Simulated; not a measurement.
## Ligand exchange: C2H5F + I2 → C2H4FI + HI

Species: C2H5F `CCF`, singlet; I2, singlet; C2H4FI `CC(F)I`, singlet; HI (hydrogen iodide), singlet. The partners trade H for I: C–H and I–I bonds give way to C–I and I–H.

Shapes, held fixed at every level: PBE0-D4/def2-TZVP. Programs: an electronic-structure code. The zero-point and thermal change to 298 K, harmonic and unscaled (PBE0-D4/def2-TZVP), is -12.6 kJ/mol.

Task: Estimate ΔH(298 K) of this reaction.

Result: The highest level, CCSD(T)/def2-TZVPP, gives ΔH(298 K) = +20.4 kJ/mol; the levels span +18.5 to +45.1. The column of differences is taken from that level and isn't an error. No measured value is set beside it here. For atoms past krypton def2 sets carry core potentials with scalar relativity. Correlated rows may include outer-core shells of I, which these sets cover unevenly. Core time is wall time times threads, on shared x86 and Arm servers, and rough.

```csv
level,kind,ΔH(298 K) (kJ/mol),less CCSD(T)/def2-TZVPP,core time (sum over the molecules)
SPW92/def2-TZVPP,LDA,+18.5,-1.9,6.2 s
B3LYP-D4/def2-TZVPP,global hybrid,+39.4,+19.0,18 s
BHLYP-D4/def2-TZVPP,global hybrid,+45.1,+24.7,16 s
PBE0-D4/def2-TZVPP,global hybrid,+35.2,+14.8,13 s
wB97M-V/def2-TZVPP,range-separated hybrid,+32.5,+12.1,53 s
MP2/def2-SVP,perturbation theory,+22.2,+1.8,–
CCSD/def2-SVP,coupled cluster or CI,+29.2,+8.8,–
CCSD(T)/def2-TZVPP,coupled cluster or CI,+20.4,0.0,6.7 min
```

Run times: 32 timed runs behind this (inputs of 2 to 8 atoms) took 0.25 s to 3.1 min of wall time each (median 1.6 s), on 2 to 4 threads of Arm Neoverse V2 (where recorded). For example: CCSD(T)/def2-SVP single point (4 runs), 0.35 to 7.5 s each; PBE0-D4/def2-TZVP vibrational analysis (4 runs), 3.5 s to 2.4 min each. This isn't a like-for-like benchmark. Some hosts were shared with other jobs. The program was a development build.
